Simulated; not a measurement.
Reactions of BH$_{7}$SeSi$_{2}$, SMILES `B[Se][SiH2][SiH3]`.

Program: an electronic-structure code. Geometries: PBE0-D4/def2-TZVP. ΔE: electronic, gas phase. CCSD(T)/CBS adds triple-zeta CCSD(T) − MP2 to the extrapolated MP2 energy (def2 sets, frozen cores). This one scheme is used for every species. For Se outer-core shells are correlated without core-valence functions, which leaves a few kJ/mol of doubt a bond. Scalar relativity is left out up to krypton. Each species was taken in one conformer, which may not be the lowest.

Task: Order these by ΔE at CCSD(T)/CBS, lowest first. (Best estimate.)
A. `B[Se][SiH2][SiH3]` + `C=O` → `B[Se]C=O` + disilane
B. `B[Se][SiH2][SiH3]` + NH₃ → `N[SiH2][SiH3]` + `B[SeH]`
C. `B[Se][SiH2][SiH3]` + ethanol → `B[Se]C(C)O` + disilane
D. `B[Se][SiH2][SiH3]` + `CC(C)F` → `CC(F)[SiH2][SiH3]` + `B[Se]C`
E. `B[Se][SiH2][SiH3]` + `[NH2][AlH][NH2]` → `[NH2][Al]([NH2])[SiH2][SiH3]` + `B[SeH]`
F. `B[Se][SiH2][SiH3]` + `CSC=N` → `BN=CSC` + `[SiH3][SiH2][SeH]`
G. `B[Se][SiH2][SiH3]` + `O[SiH2]O` → `O[SiH2]O[SiH2][SiH3]` + `B[SeH]`
H. `B[Se][SiH2][SiH3]` + H–F → `B[Se][SiH2]F` + SiH₄

Result: H (-125.3 kJ/mol), G (-35.2 kJ/mol), F (-24.9 kJ/mol), B (+24.7 kJ/mol), E (+42.1 kJ/mol), A (+60.5 kJ/mol), C (+82.8 kJ/mol), D (+102.4 kJ/mol).

Largest T1 diagnostic: 0.016, for `B[Se]C=O`.

Wall-clock times of runs on species here (2 to 14 atoms): PBE0-D4/def2-TZVP relaxation (22 runs), 0.76 s to 4 min each; PBE0-D4/def2-TZVP vibrational analysis (16 runs), 1.2 s to 3.3 min each. They ran on 2 to 4 threads of various AMD EPYC, Arm Neoverse and Intel Xeon processors (where recorded). Some hosts were shared with other jobs. The program was a development build.
